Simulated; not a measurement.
**Nudged elastic band run: AsH₄Si, charge -1**

Input:

```yaml
crystal:
  periodic: [false, false, false]
  atoms:
    - { symbol: Si, position_ang: [0.005668, -1.232229, 0.44905] }
    - { symbol: As, position_ang: [-0.036266, 1.126832, -0.406659] }
    - { symbol: H, position_ang: [1.094051, -1.599756, -0.591285] }
    - { symbol: H, position_ang: [-1.142391, -1.621785, -0.516538] }
    - { symbol: H, position_ang: [1.132004, 1.647851, 0.453158] }
    - { symbol: H, position_ang: [-1.053066, 1.679086, 0.612285] }
total_charge: -1
basis:
  gaussian: { orbitals: def2-SVPD }
hamiltonian:
  xc: b3lyp
  dispersion: d4
neb:
  order_check: false
  images: 4
  f_tol: 0.03
  max_iterations: 60
  initial_path: idpp
  climbing: false
  final_atoms:
    - { symbol: Si, position_ang: [0.40005272, -1.15129597, -0.70540612] }
    - { symbol: As, position_ang: [-0.2662961, 1.22616358, -0.38070092] }
    - { symbol: H, position_ang: [0.53052788, -1.51772842, 0.78722882] }
    - { symbol: H, position_ang: [-1.07894154, -1.59205689, -0.78719324] }
    - { symbol: H, position_ang: [1.12556841, 1.76554446, -0.00929317] }
    - { symbol: H, position_ang: [-0.71091137, 1.26937224, 1.09537563] }
```

Command:

```bash
$ dft run input.yaml --threads 2 --pin off --max-ram 3072MiB --backend cpu --events-out ev --progress --plain --runs-dir out
```

Output, in part (warnings, iteration lines, the closing report on the highest movable image, with atoms numbered from 0):

```
NEB end point (image 0): max|allowed force component| = 9.225e-4 eV/Å (the criterion of neb.relax_end_points is 1.000e-2)
NEB end point (image 5): max|allowed force component| = 1.071e-2 eV/Å (the criterion of neb.relax_end_points is 1.000e-2)
NEB iter   1: max|band force component| = 1.238e0 eV/Å  barrier→ = 1.5199 eV  barrier← = 1.5289 eV  Δτ_max = 0.1941 Å  (146 SCF iters)
NEB iter   2: max|band force component| = 6.680e-1 eV/Å  barrier→ = 1.3073 eV  barrier← = 1.3163 eV  Δτ_max = 0.1964 Å  (113 SCF iters)
NEB iter   3: max|band force component| = 4.927e-1 eV/Å  barrier→ = 1.2220 eV  barrier← = 1.2310 eV  Δτ_max = 0.1975 Å  (111 SCF iters)
NEB iter   4: max|band force component| = 3.309e-1 eV/Å  barrier→ = 1.2679 eV  barrier← = 1.2769 eV  Δτ_max = 0.1973 Å  (112 SCF iters)
NEB iter   5: max|band force component| = 4.796e-1 eV/Å  barrier→ = 1.5243 eV  barrier← = 1.5333 eV  Δτ_max = 0.1015 Å  (111 SCF iters)
NEB iter   6: max|band force component| = 4.091e-1 eV/Å  barrier→ = 1.4363 eV  barrier← = 1.4453 eV  Δτ_max = 0.1995 Å  (106 SCF iters)
NEB iter   7: max|band force component| = 9.227e-1 eV/Å  barrier→ = 1.1102 eV  barrier← = 1.1192 eV  Δτ_max = 0.1012 Å  (116 SCF iters)
NEB iter   8: max|band force component| = 7.548e-1 eV/Å  barrier→ = 0.8119 eV  barrier← = 0.8209 eV  Δτ_max = 0.1000 Å  (106 SCF iters)
NEB iter   9: max|band force component| = 2.349e-1 eV/Å  barrier→ = 0.6888 eV  barrier← = 0.6979 eV  Δτ_max = 0.2000 Å  (106 SCF iters)
NEB iter  10: max|band force component| = 3.010e-1 eV/Å  barrier→ = 0.7144 eV  barrier← = 0.7235 eV  Δτ_max = 0.0934 Å  (111 SCF iters)
NEB iter  11: max|band force component| = 3.301e-1 eV/Å  barrier→ = 0.7139 eV  barrier← = 0.7229 eV  Δτ_max = 0.1989 Å  (98 SCF iters)
NEB iter  12: max|band force component| = 2.726e-1 eV/Å  barrier→ = 0.6145 eV  barrier← = 0.6235 eV  Δτ_max = 0.1975 Å  (108 SCF iters)
NEB iter  13: max|band force component| = 5.935e-1 eV/Å  barrier→ = 0.4748 eV  barrier← = 0.4838 eV  Δτ_max = 0.0889 Å  (106 SCF iters)
NEB iter  14: max|band force component| = 7.660e-1 eV/Å  barrier→ = 0.4020 eV  barrier← = 0.4110 eV  Δτ_max = 0.1868 Å  (107 SCF iters)
NEB iter  15: max|band force component| = 7.074e-1 eV/Å  barrier→ = 0.4298 eV  barrier← = 0.4388 eV  Δτ_max = 0.1996 Å  (107 SCF iters)
NEB iter  16: max|band force component| = 1.277e0 eV/Å  barrier→ = 0.4802 eV  barrier← = 0.4892 eV  Δτ_max = 0.1971 Å  (113 SCF iters)
NEB iter  17: max|band force component| = 1.651e0 eV/Å  barrier→ = 0.5904 eV  barrier← = 0.5994 eV  Δτ_max = 0.1948 Å  (111 SCF iters)
NEB iter  18: max|band force component| = 1.887e0 eV/Å  barrier→ = 0.8584 eV  barrier← = 0.8675 eV  Δτ_max = 0.1945 Å  (111 SCF iters)
NEB iter  19: max|band force component| = 1.961e0 eV/Å  barrier→ = 1.6080 eV  barrier← = 1.6170 eV  Δτ_max = 0.1595 Å  (109 SCF iters)
NEB iter  20: max|band force component| = 2.455e0 eV/Å  barrier→ = 1.8859 eV  barrier← = 1.8949 eV  Δτ_max = 0.1941 Å  (108 SCF iters)
NEB iter  21: max|band force component| = 2.968e0 eV/Å  barrier→ = 1.8881 eV  barrier← = 1.8971 eV  Δτ_max = 0.1845 Å  (115 SCF iters)
NEB iter  22: max|band force component| = 2.977e0 eV/Å  barrier→ = 1.9229 eV  barrier← = 1.9320 eV  Δτ_max = 0.1785 Å  (113 SCF iters)
NEB iter  23: max|band force component| = 2.907e0 eV/Å  barrier→ = 1.9352 eV  barrier← = 1.9442 eV  Δτ_max = 0.1961 Å  (109 SCF iters)
NEB iter  24: max|band force component| = 1.884e0 eV/Å  barrier→ = 1.5361 eV  barrier← = 1.5452 eV  Δτ_max = 0.1957 Å  (116 SCF iters)
NEB iter  25: max|band force component| = 1.008e0 eV/Å  barrier→ = 1.2644 eV  barrier← = 1.2734 eV  Δτ_max = 0.1884 Å  (114 SCF iters)
NEB iter  26: max|band force component| = 8.723e-1 eV/Å  barrier→ = 1.1104 eV  barrier← = 1.1194 eV  Δτ_max = 0.1957 Å  (114 SCF iters)
NEB iter  27: max|band force component| = 1.154e0 eV/Å  barrier→ = 1.3761 eV  barrier← = 1.3851 eV  Δτ_max = 0.0972 Å  (112 SCF iters)
NEB iter  28: max|band force component| = 8.409e-1 eV/Å  barrier→ = 1.4318 eV  barrier← = 1.4409 eV  Δτ_max = 0.1005 Å  (109 SCF iters)
NEB iter  29: max|band force component| = 2.423e-1 eV/Å  barrier→ = 1.3780 eV  barrier← = 1.3870 eV  Δτ_max = 0.1992 Å  (106 SCF iters)
NEB iter  30: max|band force component| = 1.114e0 eV/Å  barrier→ = 1.2530 eV  barrier← = 1.2620 eV  Δτ_max = 0.0991 Å  (108 SCF iters)
NEB iter  31: max|band force component| = 6.833e-1 eV/Å  barrier→ = 1.0887 eV  barrier← = 1.0978 eV  Δτ_max = 0.0988 Å  (103 SCF iters)
NEB iter  32: max|band force component| = 3.990e-1 eV/Å  barrier→ = 0.8445 eV  barrier← = 0.8535 eV  Δτ_max = 0.0868 Å  (105 SCF iters)
NEB iter  33: max|band force component| = 2.383e-1 eV/Å  barrier→ = 0.6706 eV  barrier← = 0.6796 eV  Δτ_max = 0.1014 Å  (94 SCF iters)
NEB iter  34: max|band force component| = 1.427e0 eV/Å  barrier→ = 0.6747 eV  barrier← = 0.6837 eV  Δτ_max = 0.0501 Å  (105 SCF iters)
NEB iter  35: max|band force component| = 2.384e-1 eV/Å  barrier→ = 0.6603 eV  barrier← = 0.6693 eV  Δτ_max = 0.0223 Å  (101 SCF iters)
NEB iter  36: max|band force component| = 6.100e-2 eV/Å  barrier→ = 0.6728 eV  barrier← = 0.6818 eV  Δτ_max = 0.0084 Å  (102 SCF iters)
NEB iter  37: max|band force component| = 3.853e-2 eV/Å  barrier→ = 0.6751 eV  barrier← = 0.6841 eV  Δτ_max = 0.0085 Å  (88 SCF iters)
NEB iter  38: max|band force component| = 1.463e-2 eV/Å  barrier→ = 0.6738 eV  barrier← = 0.6828 eV  Δτ_max = 0.0000 Å  (188 SCF iters)
Total energy: -68775.84807546 eV, -2527.4657988290 hartree
Atom 0 at     0.182766    -0.907510    -0.711882 Å, force     1.575993     0.572105    -1.382279 eV/Å
Atom 1 at    -0.440532     1.227957     0.114784 Å, force    -0.113385    -0.040009     0.107264 eV/Å
Atom 2 at     0.735778    -1.906725     0.262168 Å, force    -0.584173    -0.180599     0.490426 eV/Å
Atom 3 at    -0.958324    -1.472999    -1.501439 Å, force    -0.650331    -0.237476     0.599787 eV/Å
Atom 4 at     0.981080     1.832994     0.170015 Å, force    -0.131349    -0.088445     0.075014 eV/Å
Atom 5 at    -0.500767     1.226282     1.666364 Å, force    -0.096755    -0.025576     0.109789 eV/Å
Dipole moment:    -0.284359     0.682465     0.415381 e Å
```

The forces met the threshold. No image climbed, so the highest image needn't sit at the top of the path. A band with more images between the same ends climbed to 1.32 eV, so this one has probably stepped over the top. Limits of this set-up: the dipole of an ion depends on the origin.

Final band (atoms are numbered from 1 in the order of the input):

```csv
image,path coordinate (Å),energy (eV),height of Si1 over the plane of its neighbours (Å)
0,0.00,0.00,-0.98
1,0.81,0.01,-0.97
2,1.62,0.01,-0.96
3,2.43,0.64,-0.46
4,3.24,0.67,0.46
5,4.05,-0.01,0.93
```

Time of the run: 4.4 min on 2 threads of Arm Neoverse V1, with other jobs on the host, peak memory 0.19 GiB.
